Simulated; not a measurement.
Geometry (Å), basis def2-TZVPD:
```xyz
2

Ge     0.00000     0.00000    -1.50938
I      0.00000     0.00000     0.91132
```

Output of a run of the program:

```
Functional definition: B97M-V
integrals: 0.05 GiB planned
787 factors; their error is unknown
mean field: 0.37 GiB planned
mean field evaluation 1: about -64598.1453 eV, gradient 3.0e1 eV
mean field evaluation 2: about -64546.4819 eV, gradient 1.1e2 eV
mean field evaluation 4: about -64600.9471 eV, gradient 8.1e0 eV
mean field evaluation 8: about -64601.0689 eV, gradient 1.1e-1 eV
mean field evaluation 16: about -64601.0689 eV, gradient 1.7e-5 eV
mean field -64601.06889064 eV, -2374.0454935538 hartree, gradient 1.7e-5 eV, S^2 0.000000; 0 other end points of the search recorded, 0 dependent functions left out
the calculation of the forces begins
reference -64601.06893141 eV, -2374.0454950520 hartree; 28, 28 occupied and 85, 85 virtual orbitals, 787 factors
Total energy: -64601.06893141 eV, -2374.0454950520 hartree
Atom 0 at    -0.000000    -0.000000    -1.509380 Å, force    -0.000000    -0.000000     0.227400 eV/Å
Atom 1 at     0.000000     0.000000     0.911324 Å, force     0.000000    -0.000000    -0.227400 eV/Å
Dipole moment:    -0.000000     0.000000    -0.688305 e Å
```

Task: Write an input that produces this run.

Result: This is not unique; one that fits is 
Input:
```yaml
crystal:
  periodic: [false, false, false]
  atoms:
    - {symbol: Ge, position_ang: [-0.00000000, -0.00000000, -1.50938001]}
    - {symbol: I, position_ang: [0.00000000, 0.00000000, 0.91132378]}
basis:
  gaussian:
    orbitals: def2-TZVPD
hamiltonian:
  xc: {name: B97M-V}
total_charge: 1
output: {forces: true}
```
